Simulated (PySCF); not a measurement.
# Po⁵¹⁺: ionisation energy

Po⁵¹⁺ [Ar] 3d10 4s2 4p3 [4p1/2^2 4p3/2^1, M_J = 3/2] → Po⁵²⁺ [Ar] 3d10 4s2 4p2 [4p1/2^2, M_J = 0], as a difference of total energies. All numbers are calculated (PySCF 2.14, the two-component X2C-1e Hamiltonian, in an uncontracted even-tempered set (16 s from 7.7 bohr⁻², ratio 2.8; 14 p from 10 bohr⁻², ratio 2.8; 8 d from 18 bohr⁻², ratio 2.8; 4 f from 43 bohr⁻², ratio 3)). Correlated levels: [Ne] frozen; the 78 highest virtual spinors dropped. "Screened" scales the spin-orbit matrix elements by Boettger's factors to mimic the two-electron term; Breit and QED terms are absent.

| method | ionisation energy (eV) |
| --- | --- |
| GHF (spin-free) | 2993.8 |
| GMP2 (spin-free) | 2994.7 |
| GHF (screened spin-orbit) | 2931.5 |
| GMP2 (screened spin-orbit) | 2932.4 |

Breit and QED terms and the two-electron picture change are absent.

The spin-free rows relax to the high-spin LS determinant and lack the spin-orbit shift.

The labels give the starting determinants; with spin-orbit coupling the two ends relaxed to ⟨J²⟩ = 3.75, ⟨L²⟩ = 2.65, ⟨S²⟩ = 1.56 and ⟨J²⟩ = 0.00, ⟨L²⟩ = 1.41, ⟨S²⟩ = 1.41.

For comparison: 2938 ± 4 eV (theoretical estimate listed by NIST; NIST Atomic Spectra Database, ionization energies).
